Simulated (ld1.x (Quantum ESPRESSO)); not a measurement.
Ru: PAW pseudisation with PBE, fully relativistic reference atom.

ld1.x (Quantum ESPRESSO) 7.5 was run on this input:

```
&input
   title='Ru', zed=44., rel=2, dft='PBE', iswitch=3,
   config='[Kr] 4d7 5s0 5p1', rel_dist='average',
   nld=5, rlderiv=2.00, eminld=-8.0, emaxld=5.0, deld=0.04
 /
 &inputp
   pseudotype=3, lpaw=.true., tm=.true., lloc=-2, rcloc=1.15,
   nlcc=.true., new_core_ps=.true.,
   which_augfun='GAUSS', rmatch_augfun=1.40,
   file_pseudopw='Ru.UPF', file_wfcaegen='ae.wfc', file_wfcncgen='nc.wfc', file_beta='beta', file_chi='chi', file_wfcusgen='us.wfc'
 /
6
4S  1  0   2.00   0.00  1.30  1.50  0.0
5S  2  0   0.00   0.00  1.30  1.50  0.0
4P  2  1   6.00   0.00  1.50  1.85  0.0
5P  3  1   1.00   0.00  1.50  1.85  0.0
4D  3  2   7.00   0.00  1.55  1.85  0.0
4D  3  2   0.00   1.45  1.55  1.85  0.0
 &test
   configts(1)='4s2 4p6 4d7 5s0 5p1'
 /
```

Command:

```bash
ld1.x < Ru.in > Ru.out
```

The program printed (shortened: banner, matrices, multipoles, cross overlaps and the repeated all-electron block are left out):

```
Program LD1 v.7.5
     --------------------------- All-electron run ----------------------------

     Ru
     dirac relativistic calculation

     atomic number is 44.00
     dft =PBE   lsd =0 sic =0 latt =0  beta=0.20 tr2=1.0E-14
     Exchange-correlation= PBE
                           (   1   4   3   4   0   0   0)
     mesh =1233 r(mesh) = 101.06970 a.u. xmin = -7.00 dx = 0.01250
     1 Ry =  13.60569312 eV, c = 137.03599908

     n l j   nl                  e(Ry)          e(Ha)          e(eV)
     Spin orbit split results
     1 0 0.5 1S 1( 2.00)     -1611.6597      -805.8299    -21927.7475
     2 0 0.5 2S 1( 2.00)      -231.7666      -115.8833     -3153.3454
     2 1 0.5 2P 1( 2.00)      -214.1581      -107.0790     -2913.7692
     2 1 1.5 2P 1( 4.00)      -204.5352      -102.2676     -2782.8432
     3 0 0.5 3S 1( 2.00)       -40.9114       -20.4557      -556.6279
     3 1 0.5 3P 1( 2.00)       -34.0812       -17.0406      -463.6977
     3 1 1.5 3P 1( 4.00)       -32.4485       -16.2243      -441.4844
     4 0 0.5 4S 1( 2.00)        -5.7288        -2.8644       -77.9447
     4 1 0.5 4P 1( 2.00)        -3.7000        -1.8500       -50.3408
     4 1 1.5 4P 1( 4.00)        -3.4520        -1.7260       -46.9663
     3 2 1.5 3D 1( 4.00)       -20.3625       -10.1813      -277.0462
     3 2 2.5 3D 1( 6.00)       -20.0445       -10.0222      -272.7188
     4 2 1.5 4D 1( 2.80)        -0.5116        -0.2558        -6.9610
     4 2 2.5 4D 1( 4.20)        -0.4876        -0.2438        -6.6335
     5 0 0.5 5S 1( 0.00)        -0.3909        -0.1954        -5.3184
     5 1 0.5 5P 1( 0.33)        -0.1327        -0.0664        -1.8061
     5 1 1.5 5P 1( 0.67)        -0.1236        -0.0618        -1.6814
     Averaged results
     1 0     1S 1( 2.00)     -1611.6597      -805.8299    -21927.7475
     2 0     2S 1( 2.00)      -231.7666      -115.8833     -3153.3454
     2 1     2P 1( 6.00)      -207.7428      -103.8714     -2826.4852
     3 0     3S 1( 2.00)       -40.9114       -20.4557      -556.6279
     3 1     3P 1( 6.00)       -32.9927       -16.4964      -448.8888
     4 0     4S 1( 2.00)        -5.7288        -2.8644       -77.9447
     4 1     4P 1( 6.00)        -3.5346        -1.7673       -48.0911
     3 2     3D 1(10.00)       -20.1717       -10.0858      -274.4498
     4 2     4D 1( 7.00)        -0.4972        -0.2486        -6.7645
     5 0     5S 1( 0.00)        -0.3909        -0.1954        -5.3184
     5 1     5P 1( 1.00)        -0.1266        -0.0633        -1.7229

     final scf error:  8.2E-15 reached in  35 iterations

     Etot =   -9062.831691 Ry,   -4531.415846 Ha, -123306.106818 eV

     Ekin =    9431.051110 Ry,    4715.525555 Ha,  128315.987232 eV
     Encl =  -21919.588201 Ry,  -10959.794101 Ha, -298231.190450 eV
     Eh   =    3692.908373 Ry,    1846.454186 Ha,   50244.578049 eV
     Exc  =    -267.202973 Ry,    -133.601486 Ha,   -3635.481649 eV

     normalization and overlap integrals

     s(1S/1S) =  1.000000  <r> =   0.0334  <r2> =    0.0015  r(max) =   0.0216
     s(2S/2S) =  1.000000  <r> =   0.1453  <r2> =    0.0250  r(max) =   0.1229
     s(2P/2P) =  1.000000  <r> =   0.1236  <r2> =    0.0188  r(max) =   0.0957
     s(2P/2P) =  1.000000  <r> =   0.1284  <r2> =    0.0201  r(max) =   0.0993
     s(3S/3S) =  1.000000  <r> =   0.4024  <r2> =    0.1855  r(max) =   0.3600
     s(3P/3P) =  1.000000  <r> =   0.3956  <r2> =    0.1822  r(max) =   0.3467
     s(3P/3P) =  1.000000  <r> =   0.4063  <r2> =    0.1920  r(max) =   0.3600
     s(4S/4S) =  1.000000  <r> =   1.0193  <r2> =    1.1783  r(max) =   0.9193
     s(4P/4P) =  1.000000  <r> =   1.1078  <r2> =    1.4081  r(max) =   0.9664
     s(4P/4P) =  1.000000  <r> =   1.1389  <r2> =    1.4889  r(max) =   0.9909
     s(3D/3D) =  1.000000  <r> =   0.3821  <r2> =    0.1750  r(max) =   0.2984
     s(3D/3D) =  1.000000  <r> =   0.3856  <r2> =    0.1780  r(max) =   0.3022
     s(4D/4D) =  1.000000  <r> =   1.6570  <r2> =    3.4112  r(max) =   1.2102
     s(4D/4D) =  1.000000  <r> =   1.6826  <r2> =    3.5250  r(max) =   1.2255
     s(5S/5S) =  1.000000  <r> =   3.2896  <r2> =   12.5034  r(max) =   2.6934
     s(5P/5P) =  1.000000  <r> =   4.7920  <r2> =   27.2465  r(max) =   3.6815
     s(5P/5P) =  1.000000  <r> =   4.9739  <r2> =   29.3298  r(max) =   3.8221

     ------------------------ End of All-electron run ------------------------

     --------------------- Generating PAW atomic setup --------------------

      Generating local potential from pseudized AE potential:
      Matching radius rcloc =   1.1500
      Enforcing V''(0)=0 (lloc=-2)

      Local pseudo, rcloc= 1.151 Estimated cut-off energy=    23.58 Ry

      Computing core charge for nlcc:

       r > 0.66 : true rho core
      Core charge pseudized with two Bessel functions
      Integrated core pseudo-charge :  16.35

     Fully relativistic calculation: |psi|^2

     Wfc 4S LC norm =  0.99965386 SC norm =  0.00034587 missing  0.00000028
     Speed at rcutus      0.821 a.u.,  v/c =  0.005992,  (v/c)^2 = -0.00003591

     Wfc 5S LC norm =  0.99996490 SC norm =  0.00003220 missing  0.00000290
     Speed at rcutus      0.436 a.u.,  v/c =  0.003183,  (v/c)^2 =  0.00001013

     Wfc 4P LC norm =  0.99970545 SC norm =  0.00029429 missing  0.00000026
     Speed at rcutus      0.494 a.u.,  v/c =  0.003607,  (v/c)^2 = -0.00001301

     Wfc 4P LC norm =  0.99971904 SC norm =  0.00027991 missing  0.00000105
     Speed at rcutus      0.481 a.u.,  v/c =  0.003507,  (v/c)^2 = -0.00001230

     Wfc 5P LC norm =  0.99998456 SC norm =  0.00001411 missing  0.00000133
     Speed at rcutus      0.305 a.u.,  v/c =  0.002224,  (v/c)^2 =  0.00000495

     Wfc 5P LC norm =  0.99998579 SC norm =  0.00001100 missing  0.00000320
     Speed at rcutus      0.266 a.u.,  v/c =  0.001940,  (v/c)^2 =  0.00000376

     Wfc 4D LC norm =  0.99985266 SC norm =  0.00014730 missing  0.00000004
     Speed at rcutus      0.853 a.u.,  v/c =  0.006227,  (v/c)^2 =  0.00003877

     Wfc 4D LC norm =  0.99985632 SC norm =  0.00013674 missing  0.00000694
     Speed at rcutus      0.863 a.u.,  v/c =  0.006299,  (v/c)^2 =  0.00003967
      Wfc-us  4S rcutus= 1.516  Estimated cut-off energy=    23.40 Ry
      Wfc-us  5S rcutus= 1.516  Estimated cut-off energy=    45.96 Ry
      Wfc-us  4P rcutus= 1.851  Estimated cut-off energy=    25.09 Ry
      Wfc-us  4P rcutus= 1.851  Estimated cut-off energy=    24.96 Ry
      Wfc-us  5P rcutus= 1.851  Estimated cut-off energy=    46.76 Ry
      Wfc-us  5P rcutus= 1.851  Estimated cut-off energy=    46.30 Ry
      Wfc-us  4D rcutus= 1.851  Estimated cut-off energy=    33.69 Ry
      Wfc-us  4D rcutus= 1.851  Estimated cut-off energy=    33.64 Ry
      Wfc-us  4D rcutus= 1.851  Estimated cut-off energy=    52.37 Ry
      Wfc-us  4D rcutus= 1.851  Estimated cut-off energy=    51.59 Ry

     Required augmentation: GAUSS   radius:    1.400000
     Message from routine us2paw:
     GAUSS augmentation functions are ususally harder than BESSEL; use BESSEL instead unless you have discontinuity in local potential

     Estimated PAW energy = -431.265000 Ryd

     ------------------- End of pseudopotential generation -------------------

     Computing logarithmic derivative in   2.00788
     Computing logarithmic derivative in   2.00788
     Computing the partial wave expansion
     R is outside the sphere for l=    0 j= 0.50
     R is outside the sphere for l=    0 j= 0.50
     R is outside the sphere for l=    1 j= 0.50
     R is outside the sphere for l=    1 j= 0.50
     R is outside the sphere for l=    1 j= 1.50
     R is outside the sphere for l=    1 j= 1.50
     R is outside the sphere for l=    2 j= 1.50
     R is outside the sphere for l=    2 j= 1.50
     R is outside the sphere for l=    2 j= 2.50
     R is outside the sphere for l=    2 j= 2.50

     ---------------------- Testing the pseudopotential ----------------------

     Ru
     dirac relativistic calculation

     atomic number is 44.00   valence charge is 16.00
     dft = SLA  PW   PBX  PBC   lsd =0 sic =0 latt =0  beta=0.20 tr2=1.0E-14
     mesh =1233 r(mesh) = 101.06970 xmin = -7.00 dx = 0.01250

     n l  j  nl             e AE (Ry)       e PS (Ry)    De AE-PS (Ry)
     1 0 0.5 4S   1( 2.00)       -5.72883       -5.72883        0.00000
     2 1 0.5 4P   1( 2.00)       -3.69998       -3.69998        0.00000
     2 1 1.5 4P   1( 4.00)       -3.45196       -3.45196        0.00000
     3 2 1.5 4D   1( 2.80)       -0.51162       -0.51163        0.00000
     3 2 2.5 4D   1( 4.20)       -0.48756       -0.48756        0.00001
     2 0 0.5 5S   1( 0.00)       -0.39089       -0.39089       -0.00000
     3 1 0.5 5P   1( 0.33)       -0.13274       -0.13274       -0.00000
     3 1 1.5 5P   1( 0.67)       -0.12358       -0.12358        0.00000

     eps = 6.0E-15  iter = 10

     Etot =   -9062.831691 Ry,   -4531.415846 Ha, -123306.106818 eV
     Etotps =  -431.264986 Ry,    -215.632493 Ha,   -5867.659052 eV

     Ekin =     262.833105 Ry,     131.416552 Ha,    3576.026567 eV
     Encl =    -586.329519 Ry,    -293.164759 Ha,   -7977.419500 eV
     Ehrt =     159.434472 Ry,      79.717236 Ha,    2169.216494 eV
     Ecxc =    -267.203044 Ry,    -133.601522 Ha,   -3635.482613 eV
     (Ecc =     -69.007191 Ry,     -34.503596 Ha,    -938.890670 eV)

     ---------------------- End of pseudopotential test ----------------------
```

Generation and configuration tests took about 3.8 s on one core of a shared server CPU.
